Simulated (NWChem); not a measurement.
System: InH2SClF2; SMILES of its parts S.[F][In]([F])[Cl]

NWChem printed, in part:

```
             Northwest Computational Chemistry Package (NWChem) 7.3.0
             --------------------------------------------------------

 C1  symmetry detected

                             Geometry "geometry" -> ""
                             -------------------------

 Output coordinates in angstroms (scale by  1.889725989 to convert to a.u.)

  No.       Tag          Charge          X              Y              Z
 ---- ---------------- ---------- -------------- -------------- --------------
    1 In                  49.0000     0.18908308     0.20617778    -0.03496671
    2 F                    9.0000     1.39643165    -0.51780606     1.38961322
    3 F                    9.0000     0.77660389    -0.52327100    -1.80643045
    4 Cl                  17.0000    -0.69675235     2.30354942     0.13136802
    5 S                   16.0000    -1.03761329    -2.18198154     0.20104819
    6 H                    1.0000    -0.39837783    -2.48110974    -0.93159339
    7 H                    1.0000     0.02258988    -2.50054368     0.94629008

 Effective nuclear repulsion energy (a.u.)     757.7339908228

                                Z-matrix (autoz)
                                --------

 Units are Angstrom for bonds and degrees for angles

      Type          Name      I     J     K     L     M      Value
      ----------- --------  ----- ----- ----- ----- ----- ----------
    1 Stretch                  1     2                       2.00282
    2 Stretch                  1     3                       2.00384
    3 Stretch                  1     4                       2.28284
    4 Stretch                  1     5                       2.69514
    5 Stretch                  5     6                       1.33453
    6 Stretch                  5     7                       1.33450
    7 Bend                     1     5     6                84.62212
    8 Bend                     1     5     7                84.19335
    9 Bend                     2     1     3               108.69125
   10 Bend                     2     1     4               120.94465
   11 Bend                     2     1     5                83.78725
   12 Bend                     3     1     4               120.83973
   13 Bend                     3     1     5                83.58680
   14 Bend                     4     1     5               129.13209
   15 Bend                     6     5     7                92.28742
   16 Torsion                  2     1     5     6        -103.06652
   17 Torsion                  2     1     5     7         -10.20806
   18 Torsion                  3     1     5     6           6.60501
   19 Torsion                  3     1     5     7          99.46348
   20 Torsion                  4     1     5     6         131.60588
   21 Torsion                  4     1     5     7        -135.53565

                           NWChem Geometry Optimization
                           ----------------------------

 maximum gradient threshold         (gmax) =   0.000450
 rms gradient threshold             (grms) =   0.000300
 maximum cartesian step threshold   (xmax) =   0.001800
 rms cartesian step threshold       (xrms) =   0.001200
 fixed trust radius                (trust) =   0.300000
 source of zmatrix                         =   autoz

          -------------------
          Energy Minimization
          -------------------

 Using diagonal initial Hessian
 Scaling for Hessian diagonals: bonds = 1.00  angles = 0.25  torsions = 0.10

          --------
          Step   0

                                 NWChem DFT Module
                                 -----------------

 Summary of "ao basis" -> "ao basis" (spherical)
 ------------------------------------------------------------------------------
       Tag                 Description            Shells   Functions and Types
 ---------------- ------------------------------  ------  ---------------------
 In                         def2-svp                10       26   4s4p2d
 F                          def2-svp                 6       14   3s2p1d
 Cl                         def2-svp                 8       18   4s3p1d
 S                          def2-svp                 8       18   4s3p1d
 H                          def2-svp                 3        5   2s1p

            General Information
            -------------------
          SCF calculation type: DFT
          Wavefunction type:  closed shell.
          No. of atoms     :     7
          No. of electrons :    74
           Alpha electrons :    37
            Beta electrons :    37
          Charge           :     0
          Spin multiplicity:     1
          Use of symmetry is: off; symmetry adaption is: off
          Maximum number of iterations: 150
          AO basis - number of functions:   100
                     number of shells:    44
          Convergence on energy requested:  1.00D-06
          Convergence on density requested:  1.00D-05
          Convergence on gradient requested:  5.00D-04

              XC Information
              --------------
                         PBE0 Method XC Functional
                     Hartree-Fock (Exact) Exchange  0.250
          PerdewBurkeErnzerhof Exchange Functional  0.750
            Perdew 1991 LDA Correlation Functional  1.000 local
           PerdewBurkeErnz. Correlation Functional  1.000 non-local

             Grid Information
             ----------------
          Grid used for XC integration:  medium
          Radial quadrature: Mura-Knowles
          Angular quadrature: Lebedev.
          Tag              B.-S. Rad. Rad. Pts. Rad. Cut. Ang. Pts.
          ---              ---------- --------- --------- ---------
          In                  1.55      123          10.0       590
          F                   0.50       49          10.0       434
          Cl                  1.00       88          12.0       590
          S                   1.00       88          11.0       590
          H                   0.35       45          11.0       434
          Grid pruning is: on
          Number of quadrature shells:   487
          Spatial weights used:  Erf1

      Superposition of Atomic Density Guess
      -------------------------------------

 Sum of atomic energies:       -1274.30472030

      Non-variational initial energy
      ------------------------------

 Total energy =   -1245.732636
 1-e energy   =   -2628.728926
 2-e energy   =     966.955297
 HOMO         =      -0.371306
 LUMO         =      -0.082787

   convergence    iter        energy       DeltaE   RMS-Dens  Diis-err
 ---------------- ----- ----------------- --------- --------- ---------
 d= 0,ls=0.0,diis     1  -1248.4346163419 -1.66D+03  2.62D-02  1.39D+00
 d= 0,ls=0.0,diis     2  -1248.0379550653  3.97D-01  1.58D-02  6.10D+00
 d= 0,ls=0.0,diis     3  -1248.6073107722 -5.69D-01  2.40D-03  2.54D-02
 d= 0,ls=0.0,diis     4  -1248.6096533803 -2.34D-03  1.05D-03  1.18D-02
 d= 0,ls=0.0,diis     5  -1248.6113253126 -1.67D-03  1.53D-04  2.30D-04
  Resetting Diis
 d= 0,ls=0.0,diis     6  -1248.6113563569 -3.10D-05  3.26D-05  9.87D-06
 d= 0,ls=0.0,diis     7  -1248.6113577190 -1.36D-06  1.23D-05  5.55D-07
 d= 0,ls=0.0,diis     8  -1248.6113577013  1.78D-08  6.60D-06  8.48D-07

         Total DFT energy =    -1248.611357701260
      One electron energy =    -2630.812134068733
           Coulomb energy =     1058.136525182394
    Exchange-Corr. energy =      -91.976740863170
 Nuclear repulsion energy =      416.040992048249

 Numeric. integr. density =       73.999993384098

                       DFT Final Molecular Orbital Analysis
                       ------------------------------------

 Vector   35  Occ=2.000000D+00  E=-3.460915D-01
              MO Center=  2.7D-02, -2.6D-01, -1.9D-02, r^2= 5.9D+00
   Bfn.  Coefficient  Atom+Function         Bfn.  Coefficient  Atom+Function
  ----- ------------  ---------------      ----- ------------  ---------------
    65      0.320690  4 Cl px                84     -0.283028  5 S  py
    30      0.233643  2 F  px                62      0.232690  4 Cl px
    45      0.219250  3 F  py                31      0.216280  2 F  py
    44      0.210422  3 F  px                81     -0.210019  5 S  py
    83     -0.204145  5 S  px                33     -0.170491  2 F  px

 Vector   36  Occ=2.000000D+00  E=-3.397741D-01
              MO Center= -5.8D-01,  9.9D-01,  1.1D-01, r^2= 5.4D+00
   Bfn.  Coefficient  Atom+Function         Bfn.  Coefficient  Atom+Function
  ----- ------------  ---------------      ----- ------------  ---------------
    65      0.471614  4 Cl px                62      0.350316  4 Cl px
    84      0.293427  5 S  py                66      0.214833  4 Cl py
    81      0.208083  5 S  py                59      0.203783  4 Cl px
    63      0.157114  4 Cl py                83      0.123186  5 S  px
    46      0.119023  3 F  pz                78      0.117385  5 S  py

[...]

      ----------------------
      Optimization converged
      ----------------------

  Step       Energy      Delta E   Gmax     Grms     Xrms     Xmax
  ---- ---------------- -------- -------- -------- -------- --------
@   10   -1248.61495523 -2.5D-07  0.00003  0.00001  0.00067  0.00167
                                     ok       ok       ok       ok

                                Z-matrix (autoz)
                                --------

 Units are Angstrom for bonds and degrees for angles

      Type          Name      I     J     K     L     M      Value     Gradient
      ----------- --------  ----- ----- ----- ----- ----- ---------- ----------
    1 Stretch                  1     2                       1.96363   -0.00001
    2 Stretch                  1     3                       1.96378    0.00001
    3 Stretch                  1     4                       2.32119   -0.00001
    4 Stretch                  1     5                       2.71923    0.00003
    5 Stretch                  5     6                       1.35706    0.00001
    6 Stretch                  5     7                       1.35701    0.00001
    7 Bend                     1     5     6                82.00266    0.00000
    8 Bend                     1     5     7                82.08101   -0.00001
    9 Bend                     2     1     3               112.14379    0.00000
   10 Bend                     2     1     4               121.72855   -0.00001
   11 Bend                     2     1     5                86.55245    0.00001
   12 Bend                     3     1     4               121.72857   -0.00000
   13 Bend                     3     1     5                86.44712    0.00000
   14 Bend                     4     1     5               115.85393    0.00000
   15 Bend                     6     5     7                93.31146    0.00000
   16 Torsion                  2     1     5     6        -103.54716   -0.00000
   17 Torsion                  2     1     5     7          -9.04853   -0.00000
   18 Torsion                  3     1     5     6           8.91563   -0.00000
   19 Torsion                  3     1     5     7         103.41425    0.00000
   20 Torsion                  4     1     5     6         132.65570   -0.00000
   21 Torsion                  4     1     5     7        -132.84568    0.00000

                         Geometry "geometry" -> "geometry"
                         ---------------------------------

 Output coordinates in angstroms (scale by  1.889725989 to convert to a.u.)

  No.       Tag          Charge          X              Y              Z
 ---- ---------------- ---------- -------------- -------------- --------------
    1 In                  49.0000     0.34206970     0.17674053    -0.07089762
    2 F                    9.0000     1.49316805    -0.51780049     1.36033125
    3 F                    9.0000     0.86144880    -0.50818169    -1.83655642
    4 Cl                  17.0000    -0.84414501     2.15739746     0.16952104
    5 S                   16.0000    -1.10170995    -2.11102729     0.20444367
    6 H                    1.0000    -0.44066939    -2.44079712    -0.93393219
    7 H                    1.0000    -0.05819720    -2.45131621     1.00241923

 Effective nuclear repulsion energy (a.u.)     758.1130311639

                Final and change from initial internal coordinates
                --------------------------------------------------

                                Z-matrix (autoz)
                                --------

 Units are Angstrom for bonds and degrees for angles

[...]

 Rotational Constants
 --------------------
 A=   0.071411 cm-1  (  0.102743 K)
 B=   0.038863 cm-1  (  0.055914 K)
 C=   0.036318 cm-1  (  0.052253 K)

 Temperature                      =   298.15K
 frequency scaling parameter      =   1.0000

 Zero-Point correction to Energy  =   14.229 kcal/mol  (  0.022675 au)
 Thermal correction to Energy     =   19.788 kcal/mol  (  0.031534 au)
 Thermal correction to Enthalpy   =   20.380 kcal/mol  (  0.032478 au)

 Total Entropy                    =   98.788 cal/mol-K
   - Translational                =   42.074 cal/mol-K (mol. weight = 221.8575)
   - Rotational                   =   29.148 cal/mol-K (symmetry #  =        1)
   - Vibrational                  =   27.566 cal/mol-K

 Cv (constant volume heat capacity) =   25.742 cal/mol-K
   - Translational                  =    2.979 cal/mol-K
   - Rotational                     =    2.979 cal/mol-K
   - Vibrational                    =   19.783 cal/mol-K

[normal modes left out]

 ----------------------------------------------------------------------------
 Normal Eigenvalue ||           Projected Infra Red Intensities
  Mode   [cm**-1]  || [atomic units] [(debye/angs)**2] [(KM/mol)] [arbitrary]
 ------ ---------- || -------------- ----------------- ---------- -----------
    1       -0.000 ||    0.000673           0.016         0.656       0.317
    2       -0.000 ||    0.000036           0.001         0.035       0.017
    3       -0.000 ||    0.000180           0.004         0.175       0.085
    4        0.000 ||    0.000057           0.001         0.055       0.027
    5        0.000 ||    0.000417           0.010         0.407       0.197
    6        0.000 ||    0.001471           0.034         1.434       0.694
    7       23.748 ||    0.000160           0.004         0.156       0.076
    8       57.551 ||    0.001634           0.038         1.593       0.771
    9      100.085 ||    0.008442           0.195         8.230       3.982
   10      124.655 ||    0.048794           1.126        47.566      23.012
   11      146.651 ||    0.066571           1.536        64.897      31.396
   12      195.647 ||    0.014243           0.329        13.885       6.717
   13      222.141 ||    0.031590           0.729        30.796      14.899
   14      380.143 ||    0.045651           1.053        44.503      21.530
   15      456.403 ||    0.059657           1.376        58.157      28.135
   16      486.092 ||    0.004748           0.110         4.628       2.239
   17      596.176 ||    0.042853           0.989        41.775      20.210
   18      613.351 ||    0.061793           1.426        60.239      29.143
   19     1191.807 ||    0.000258           0.006         0.251       0.122
   20     2670.847 ||    0.025544           0.589        24.902      12.047
   21     2692.445 ||    0.030504           0.704        29.737      14.386
 ----------------------------------------------------------------------------
```

Level: PBE0/def2-SVP with def2 effective core potentials on In. def2 effective core potentials on In; no spin-orbit coupling.

Q: Write an input that gives this output.

A: This is not unique; one that fits is the input that was run:
```
start job
memory heap 200 mb stack 900 mb global 1100 mb
geometry units angstroms
  In     0.181837     0.082461    -0.120692
  F      0.418516     1.726935     0.997771
  F      1.458241    -1.321505     0.523538
  Cl    -0.372324     0.235178    -2.329973
  S     -1.317812    -0.758174     1.954923
  H     -0.252102    -1.500489     2.261855
  H     -0.817329     0.312414     2.574807
end
basis spherical
  * library def2-svp
end
ecp
  In library def2-ecp
end
dft
  xc pbe0
  iterations 150
end
driver
  maxiter 120
end
task dft optimize
dft
  grid fine
  convergence energy 1d-8 density 1d-7
end
task dft freq numerical
```
